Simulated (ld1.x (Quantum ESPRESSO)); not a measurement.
## Scattering properties, TM potential for silver (Ag)

- Element: silver (Ag)
- Generator: ld1.x (Quantum ESPRESSO) 7.5
- Type: norm-conserving Troullier–Martins (Kleinman–Bylander form)
- Functional: PBE
- Relativity: scalar-relativistic
- Frozen core: [Kr]
- Valence charge: 11
- Reference configuration: 4d10 5s0.75 5p0.25
- Partial waves: 5p (bound): rc 2.65 bohr; 4d (bound): rc 1.70 bohr; 5s (bound): rc 1.85 bohr
- Local potential: the s channel
- Core correction: none

The phase is arctan(r·u′/u) with u = r·R(r), unwrapped; energies in Ry, scanned from -3 to 5 Ry. A pole is an energy at which the radial function vanishes at the test radius. The pseudo phase is shifted by a multiple of π to meet the all-electron one at the reference energy, and phase errors are pseudo minus all-electron; the curves can meet again beyond the range given. Levels narrower than the energy grid can be missing from the lists of poles.

```
channel  radius (bohr)  reference energy (Ry)  poles, all-electron  poles, pseudo  unbroken range about the reference energy with phases within 0.05 rad  phase error 1 Ry above the reference energy (rad)
      s           2.91                  -0.35                 1.00     0.93, 4.08                                                              below 1.8                                             -0.009
      p           2.91                  -0.08                 2.04           1.95                                                              below 3.5                                             -0.008
      d           2.91                  -0.59          -0.46, 4.01    -0.46, 4.83                                                              below 0.8                                             +0.019
```

Phases in the d channel:

```json
{"E (Ry)": "-3.00", "all-electron": "1.376", "pseudo": "1.376"}
{"E (Ry)": "-2.76", "all-electron": "1.367", "pseudo": "1.368"}
{"E (Ry)": "-2.52", "all-electron": "1.358", "pseudo": "1.358"}
{"E (Ry)": "-2.28", "all-electron": "1.347", "pseudo": "1.347"}
{"E (Ry)": "-2.04", "all-electron": "1.333", "pseudo": "1.334"}
{"E (Ry)": "-1.80", "all-electron": "1.316", "pseudo": "1.317"}
{"E (Ry)": "-1.56", "all-electron": "1.292", "pseudo": "1.294"}
{"E (Ry)": "-1.32", "all-electron": "1.258", "pseudo": "1.260"}
{"E (Ry)": "-1.08", "all-electron": "1.196", "pseudo": "1.200"}
{"E (Ry)": "-0.84", "all-electron": "1.008", "pseudo": "1.014"}
{"E (Ry)": "-0.60", "all-electron": "-1.081", "pseudo": "-1.081"}
{"E (Ry)": "-0.36", "all-electron": "-1.676", "pseudo": "-1.673"}
{"E (Ry)": "-0.12", "all-electron": "-1.788", "pseudo": "-1.781"}
{"E (Ry)": "0.12", "all-electron": "-1.856", "pseudo": "-1.846"}
{"E (Ry)": "0.36", "all-electron": "-1.923", "pseudo": "-1.906"}
{"E (Ry)": "0.60", "all-electron": "-2.004", "pseudo": "-1.975"}
{"E (Ry)": "0.84", "all-electron": "-2.119", "pseudo": "-2.067"}
{"E (Ry)": "1.08", "all-electron": "-2.305", "pseudo": "-2.203"}
{"E (Ry)": "1.32", "all-electron": "-2.641", "pseudo": "-2.427"}
{"E (Ry)": "1.56", "all-electron": "-3.209", "pseudo": "-2.812"}
{"E (Ry)": "1.80", "all-electron": "-3.792", "pseudo": "-3.367"}
{"E (Ry)": "2.04", "all-electron": "-4.144", "pseudo": "-3.852"}
{"E (Ry)": "2.28", "all-electron": "-4.336", "pseudo": "-4.146"}
{"E (Ry)": "2.52", "all-electron": "-4.451", "pseudo": "-4.316"}
{"E (Ry)": "2.76", "all-electron": "-4.527", "pseudo": "-4.423"}
{"E (Ry)": "3.00", "all-electron": "-4.581", "pseudo": "-4.495"}
{"E (Ry)": "3.24", "all-electron": "-4.622", "pseudo": "-4.547"}
{"E (Ry)": "3.48", "all-electron": "-4.655", "pseudo": "-4.587"}
{"E (Ry)": "3.72", "all-electron": "-4.683", "pseudo": "-4.618"}
{"E (Ry)": "3.96", "all-electron": "-4.707", "pseudo": "-4.644"}
{"E (Ry)": "4.20", "all-electron": "-4.730", "pseudo": "-4.666"}
{"E (Ry)": "4.44", "all-electron": "-4.751", "pseudo": "-4.686"}
{"E (Ry)": "4.68", "all-electron": "-4.771", "pseudo": "-4.703"}
{"E (Ry)": "4.92", "all-electron": "-4.793", "pseudo": "-4.718"}
```

Cost: the calculation behind this took 2.9 s on one thread (processor not recorded).
